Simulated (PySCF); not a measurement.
A species of formula C5H6F2 has this rotational fingerprint, computed with PBE0-D3(BJ)/def2-SVP geometry optimisation, gas phase (PySCF):

| Quantity | Value |
| --- | --- |
| Rotational constants | A = 7775, B = 1066, C = 991.2 MHz |
| Dipole components | \|μa\| = 0.29 D, \|μb\| = 0.62 D, \|μc\| = 0.07 D |
| Inertial defect | -29.35 u·Å² |
| κ | -0.98 |

Question: Which candidate fits, each taken in the one conformer that was computed?
A. `[CH2:1]=[C:2]=[CH:3][CH2:4][CH:5]([F:6])[F:7]` with C2–C3–C4–C5 -7°, C3–C4–C5–F6 -67°
B. `[F:1][CH2:2][CH2:3][C:4]1=[C:5]([F:6])[CH2:7]1` with F1–C2–C3–C4 177°, C2–C3–C4–C5 122°
C. `[F:1][CH2:2][C@@:3]12[CH2:4][C@@H:5]1[C@@H:6]2[F:7]` with F1–C2–C3–C4 -135°
D. `[CH:1]#[C:2][C@H:3]([F:4])[CH2:5][CH2:6][F:7]` with C2–C3–C5–C6 -177°, C3–C5–C6–F7 61°

Answer: B. It is FCCC1=C(F)C1, a near-prolate asymmetric top, point group C1. The candidates at the same level (rigid rotor, commonest isotopes):

| SMILES | A (MHz) | B (MHz) | C (MHz) | μa (D) | μb (D) | μc (D) | Δ (u·Å²) | point group | rotor |
| --- | --- | --- | --- | --- | --- | --- | --- | --- | --- |
| FC[C@@]12C[C@@H]1[C@@H]2F | 4657 | 1992 | 1666 | 1.21 | 1.70 | 0.05 | -58.91 | C1 | asymmetric top |
| FCCC1=C(F)C1 | 7775 | 1066 | 991.2 | 0.29 | 0.62 | 0.07 | -29.35 | C1 | near-prolate asymmetric top |
| C=C=CCC(F)F | 5064 | 1576 | 1350 | 1.39 | 1.15 | 0.70 | -46.15 | C1 | asymmetric top |
| C#C[C@H](F)CCF | 5511 | 1416 | 1286 | 0.45 | 1.44 | 1.32 | -55.83 | C1 | near-prolate asymmetric top |

`C#C[C@H](F)CCF` has B 33 % too high; `C=C=CCC(F)F` has B 48 % too high; `FC[C@@]12C[C@@H]1[C@@H]2F` has B 87 % too high. No structure here is proved a minimum.

Time and hardware: 4 timed runs behind this (PBE0-D3(BJ)/def2-SVP geometry optimisation; inputs of 13 atoms) needed 45 s to 1.8 min of wall time each, on one thread of various Arm Neoverse processors. The hosts were shared with other jobs, which can slow a run.
